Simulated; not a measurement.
Someone proposes this structure and relaxes it. F2H2Si3, drawn as F[Si]1=[Si](F)[SiH2]1.

```xyz
7

Si    -0.8766    -0.9726    -0.0942
Si     1.1102    -0.1216    -0.0230
Si    -0.6408     1.1388     0.1257
F     -1.3225     2.6719     0.2932
F     -1.8801    -2.3212    -0.2268
H      1.7930    -0.0623    -1.3240
H      1.8168    -0.3330     1.2491
```
Charge 0, spin multiplicity 1.

Calculation: B3LYP (VWN5)/def2-TZVP, restricted.

After 6 energy evaluations the energy has fallen by 0.86 eV and the intended bonds are there. The end point (C2v): first-order saddle, 134i cm⁻¹. The lowest imaginary mode moves mainly H7, H6. The symmetry of the start probably held the run here.
Displaced along the imaginary mode, the structure relaxes by a further 0.029 eV and now the bonds are those of the previous point (now against before: sorted bond angles differing by up to 10°; F–Si–Si–F torsions 68° against 0°). The end point (C2): minimum.

Final geometry:
Distances (Å): Si1–Si2 2.330, Si1–Si3 2.135, Si1–F5 1.603, Si2–Si3 2.330, Si2–H6 1.490, Si2–H7 1.490, Si3–F4 1.603; angles (°): Si2–Si1–Si3 62.7, Si2–Si1–F5 140.5, Si3–Si1–F5 149.2, Si1–Si2–Si3 54.5, Si1–Si2–H6 113.5, Si1–Si2–H7 133.0, Si3–Si2–H6 133.0, Si3–Si2–H7 113.5, H6–Si2–H7 105.1, Si1–Si3–Si2 62.7, Si1–Si3–F4 149.2, Si2–Si3–F4 140.5.

Another start of this set ends 0.56 eV lower at this level (F[Si]1(F)[SiH]=[SiH]1; C2v). Bonds are judged by distance (1.2 times the sum of covalent radii, 1.32 for bridging hydrogen, 1.5 where pieces are held stiffly; atoms across a flat four-ring of two O, N, S or halogen bridges, and doubly bridged s-block atoms, are not joined).

The first relaxation and Hessian took roughly 4 core-minutes.
